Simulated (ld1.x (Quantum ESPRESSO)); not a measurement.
Po (Z = 84) ultrasoft: all-electron and pseudo phase curves

```
Element                 : polonium (Po)
Generator               : ld1.x (Quantum ESPRESSO) 7.5
Type                    : ultrasoft
Functional              : Wu–Cohen
Relativity              : scalar-relativistic
Frozen core             : [Kr] 4d10 4f14 5s2
Valence charge          : 22
Reference configuration : 5p6 5d10 6s2 6p3 (charge +1)
Partial waves           : 6s (bound): rcut 1.50, rcutus 1.85 bohr; 6s channel at -1.15 Ry: rcut 1.50, rcutus 1.85 bohr; 5p (bound): rcut 1.35, rcutus 1.60 bohr; 6p (bound): rcut 1.35, rcutus 1.60 bohr; 5d (bound): rcut 1.25, rcutus 1.30 bohr; 5d channel at -0.4 Ry: rcut 1.25, rcutus 1.30 bohr
Local potential         : all-electron potential smoothed inside 1.80 bohr (lloc = -1)
Core correction         : Bessel-smoothed model core inside 1.15 bohr
Augmentation charge     : PSQ, inside the norm-conserving radii
```

The phase is arctan(r·u′/u) with u = r·R(r), unwrapped; energies in Ry, scanned from -10 to 5 Ry. A pole is an energy at which the radial function vanishes at the test radius. The pseudo phase is shifted by a multiple of π to meet the all-electron one at the reference energy, and phase errors are pseudo minus all-electron; the curves can meet again beyond the range given. Levels narrower than the energy grid can be missing from the lists of poles.

| channel | radius (bohr) | reference energy (Ry) | poles, all-electron | poles, pseudo | unbroken range about the reference energy with phases within 0.05 rad | phase error 1 Ry above the reference energy (rad) |
| --- | --- | --- | --- | --- | --- | --- |
| s | 1.99 | -1.84 | 2.05 | 2.04 | the whole range | +0.000 |
| p | 1.99 | -0.96 | -8.33 | -8.33, 4.39 | the whole range | -0.006 |
| d | 1.99 | -3.07 | -2.53 | -2.53 | the whole range | +0.000 |

Phases in the d channel:

| E (Ry) | all-electron | pseudo |
| --- | --- | --- |
| -10.00 | 1.396 | 1.396 |
| -9.76 | 1.393 | 1.393 |
| -9.52 | 1.391 | 1.391 |
| -9.28 | 1.387 | 1.387 |
| -9.04 | 1.384 | 1.384 |
| -8.80 | 1.381 | 1.381 |
| -8.56 | 1.377 | 1.377 |
| -8.32 | 1.373 | 1.373 |
| -8.08 | 1.369 | 1.369 |
| -7.84 | 1.365 | 1.365 |
| -7.60 | 1.360 | 1.360 |
| -7.36 | 1.355 | 1.355 |
| -7.12 | 1.349 | 1.349 |
| -6.88 | 1.343 | 1.343 |
| -6.64 | 1.335 | 1.335 |
| -6.40 | 1.328 | 1.328 |
| -6.16 | 1.319 | 1.319 |
| -5.92 | 1.309 | 1.309 |
| -5.68 | 1.297 | 1.297 |
| -5.44 | 1.283 | 1.283 |
| -5.20 | 1.266 | 1.266 |
| -4.96 | 1.244 | 1.244 |
| -4.72 | 1.216 | 1.216 |
| -4.48 | 1.177 | 1.177 |
| -4.24 | 1.119 | 1.119 |
| -4.00 | 1.022 | 1.021 |
| -3.76 | 0.822 | 0.822 |
| -3.52 | 0.289 | 0.288 |
| -3.28 | -0.740 | -0.740 |
| -3.04 | -1.264 | -1.264 |
| -2.80 | -1.463 | -1.462 |
| -2.56 | -1.562 | -1.562 |
| -2.32 | -1.622 | -1.622 |
| -2.08 | -1.665 | -1.665 |
| -1.84 | -1.697 | -1.697 |
| -1.60 | -1.724 | -1.724 |
| -1.36 | -1.748 | -1.748 |
| -1.12 | -1.770 | -1.770 |
| -0.88 | -1.791 | -1.791 |
| -0.64 | -1.812 | -1.812 |
| -0.40 | -1.834 | -1.834 |
| -0.16 | -1.857 | -1.857 |
| 0.08 | -1.882 | -1.882 |
| 0.32 | -1.909 | -1.909 |
| 0.56 | -1.940 | -1.940 |
| 0.80 | -1.975 | -1.975 |
| 1.04 | -2.017 | -2.017 |
| 1.28 | -2.067 | -2.067 |
| 1.52 | -2.128 | -2.129 |
| 1.76 | -2.205 | -2.206 |
| 2.00 | -2.304 | -2.305 |
| 2.24 | -2.434 | -2.435 |
| 2.48 | -2.605 | -2.606 |
| 2.72 | -2.826 | -2.828 |
| 2.96 | -3.094 | -3.096 |
| 3.20 | -3.379 | -3.381 |
| 3.44 | -3.641 | -3.643 |
| 3.68 | -3.854 | -3.856 |
| 3.92 | -4.018 | -4.019 |
| 4.16 | -4.142 | -4.143 |
| 4.40 | -4.236 | -4.237 |
| 4.64 | -4.310 | -4.310 |
| 4.88 | -4.368 | -4.369 |

Run time: the calculation behind this took 1.8 s of wall time on one thread (processor not recorded).
